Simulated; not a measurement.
Q: Pu, 94 electrons, occupied as [Rn] 5f6.5 7s1.5 (fractional occupations, a model configuration). Method: Dirac Kohn-Sham, PBE, spin-unpolarised, spherical densities, finite nucleus; open shells are shared between the two j in proportion to 2j + 1; Fermi nuclear charge, rms radius 5.8948 fm; computed with a radial shooting solver on a logarithmic mesh with Libxc functionals.

Spin-orbit splittings of the eigenvalues, e(l+1/2) - e(l-1/2), with zeta = 2 splitting/(2l+1) and mean radii in bohr:

shell  occ.  splitting (eV)  zeta (eV)  <r> j=l-1/2  <r> j=l+1/2
2p        6            4261       2841      0.04413      0.05463
3p        6           987.3      658.2       0.1336       0.1525
3d       10           198.0      79.19       0.1313       0.1369
4p        6           260.2      173.4       0.3070       0.3439
4d       10           47.54      19.02       0.3398       0.3507
4f       14               ?          ?       0.3379       0.3433
5p        6           63.12      42.08       0.6642       0.7437
5d       10           9.380      3.752       0.8286       0.8569
5f      6.5          0.9613     0.2746        1.479        1.627
6p        6           9.665      6.443        1.604        1.874

Estimate the 4f splitting.

A: 12.62 eV (zeta = 3.606 eV).

The calculation behind this took 0.55 s of wall time on one thread (processor not recorded).
